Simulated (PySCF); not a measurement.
H₅InO₄, neutral, multiplicity 1. Atoms are numbered in the order given.

```xyz
10

In     0.2001    -0.1035    -0.0857
O      0.9845     1.6617    -0.6982
H      1.9441     1.6655    -0.5152
O      1.2649    -1.5525     0.8332
H      0.6898    -2.3391     0.9113
O     -1.6718    -0.4747    -0.9268
H     -1.7242    -0.1002    -1.8270
O     -1.4888     0.8109     1.2884
H     -2.0165     0.5001     0.4793
H     -1.4081     1.7797     1.1791
```
Charge 0, spin multiplicity 1.

Coordinates come from a PBE-D3(BJ)/def2-SVP optimisation. The structure was generated by enumeration; whether it is a known compound was not checked. The def2 effective core potentials stand for the cores of In; spin–orbit coupling is left out. The values are those of a single conformer.

The numbers are results of M06-2X/def2-TZVP in PySCF, not measurements.

ESP charges are fitted to the potential on shells at 1.4 to 2.0 van der Waals radii. Atomic charges (e):

| atom | ESP fit | Mulliken |
|---|---|---|
| In1 | 1.21 | 1.22 |
| O2 | -0.88 | ? |
| H3 | 0.42 | 0.33 |
| O4 | -0.82 | ? |
| H5 | 0.40 | 0.33 |
| O6 | -0.87 | ? |
| H7 | 0.40 | 0.34 |
| O8 | -0.67 | ? |
| H9 | 0.39 | ? |
| H10 | 0.40 | ? |

Problem. Some entries are withheld; supply them. (Estimate from the structure and the level; the computed values follow.)

Solution. 
- O2, Mulliken: -0.76
- O4, Mulliken: -0.74
- O6, Mulliken: -0.83
- O8, Mulliken: -0.65
- H9, Mulliken: 0.40
- H10, Mulliken: 0.37
